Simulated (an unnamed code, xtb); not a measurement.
## Redistribution: CBr2Cl2 + CHBrF2 → CBr2ClF + CHBrClF

Species: CBr2Cl2 (dibromodichloromethane) `ClC(Cl)(Br)Br`, singlet; CHBrF2 (bromodifluoromethane) `FC(F)Br`, singlet; CBr2ClF (dibromochlorofluoromethane) `FC(Cl)(Br)Br`, singlet; CHBrClF `FC(Cl)Br`, singlet. The partners trade Cl for F; both sit on C, so the bond types are kept.

Shapes, held fixed at every level: PBE0-D4/def2-TZVP. Programs: unnamed code, xtb 6.7.1. The zero-point and thermal change to 298 K, harmonic and unscaled (PBE0-D4/def2-TZVP), is -0.6 kJ/mol.

**Question.** Estimate the reaction enthalpy at 298 K.

**Answer.** From tabulated heats of formation (Active Thermochemical Tables), ΔH(298 K) = +1.6 kJ/mol. Nearest: wB97M-V/def2-TZVPP (-0.2); farthest: GFN1-xTB (-6.6). 9 of 9 levels lie within 10 kJ/mol. Relativity is left out for Br unless named. Correlated rows may include outer-core shells of Br, which these sets cover unevenly. Core time is wall time times threads, on shared x86 and Arm servers, and rough.

```json
{"level": "GFN1-xTB", "kind": "semi-empirical", "ΔH (kJ/mol)": "-4.9", "computed − measured": "-6.6", "core time (all species)": "–"}
{"level": "HF/def2-TZVPP", "kind": "Hartree–Fock", "ΔH (kJ/mol)": "+2.2", "computed − measured": "+0.5", "core time (all species)": "–"}
{"level": "SPW92/def2-TZVPP", "kind": "LDA", "ΔH (kJ/mol)": "-1.0", "computed − measured": "-2.6", "core time (all species)": "12 s"}
{"level": "r2SCAN-D4/def2-TZVPP", "kind": "meta-GGA", "ΔH (kJ/mol)": "-2.2", "computed − measured": "-3.8", "core time (all species)": "50 s"}
{"level": "BHLYP-D4/def2-TZVPP", "kind": "global hybrid", "ΔH (kJ/mol)": "+4.0", "computed − measured": "+2.3", "core time (all species)": "35 s"}
{"level": "wB97M-V/def2-TZVPP", "kind": "range-separated hybrid", "ΔH (kJ/mol)": "+1.4", "computed − measured": "-0.2", "core time (all species)": "1.9 min"}
{"level": "B2PLYP/def2-TZVPP", "kind": "double hybrid", "ΔH (kJ/mol)": "+2.6", "computed − measured": "+1.0", "core time (all species)": "56 s"}
{"level": "CCSD/def2-TZVPP", "kind": "coupled cluster or CI", "ΔH (kJ/mol)": "+5.4", "computed − measured": "+3.8", "core time (all species)": "–"}
{"level": "CCSD(T)/def2-TZVPP", "kind": "coupled cluster or CI", "ΔH (kJ/mol)": "+5.9", "computed − measured": "+4.3", "core time (all species)": "13 min"}
```

Time and hardware: wall time, on various AMD EPYC, Arm Neoverse and Intel Xeon processors (where recorded): r2SCAN-D4/def2-TZVPP single point in the unnamed code (4 runs, 5 atoms), 2.6 to 4.3 s each on 2 to 4 threads; wB97M-V/def2-TZVPP single point in the unnamed code (4 runs, 5 atoms), 5.5 to 10 s each on 2 to 4 threads; PBE0-D4/def2-TZVP vibrational analysis in the unnamed code (4 runs, 5 atoms), 22 to 84 s each on 2 to 4 threads. Each time covers all that its run computed. Some hosts were shared with other jobs. The unnamed code was a development build.
